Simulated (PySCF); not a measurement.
HAl, charge +1, doublet, geometry from GFN2-xTB (such geometries of metal compounds can be far from the true shape) (a state made from the parent by changing its charge; the spin is typed, not shown lowest).

The PySCF input:
```python
from pyscf import gto, scf, dft

mol = gto.M(
    atom='''
Al   -0.000000   -0.000000   -0.111881
H     0.000000    0.000000    1.454449
''',
    basis='def2-sv(p)',
    charge=1,
    spin=1,
    verbose=4,
)

mf = dft.UKS(mol)
mf.xc = 'pbe0'
mf.kernel()
mf.analyze()
```

**Question.** Predict the number of basis functions from PBE0/def2-SV(P) (PySCF).

**Answer.** 20

**Question.** Predict the nuclear repulsion energy from PBE0/def2-SV(P).

**Answer.** 4.3920 Eh

**Question.** Estimate the HOMO energy that PBE0/def2-SV(P) returns for this input.

**Answer.** -14.10 eV

**Question.** What is the computed total energy (PBE0/def2-SV(P))?

**Answer.** -242.474073 Ha

**Question.** Give the <S^2> at the level PBE0/def2-SV(P).

**Answer.** 0.757

These values belong to the state on which the SCF converged, which isn't shown to be the lowest.
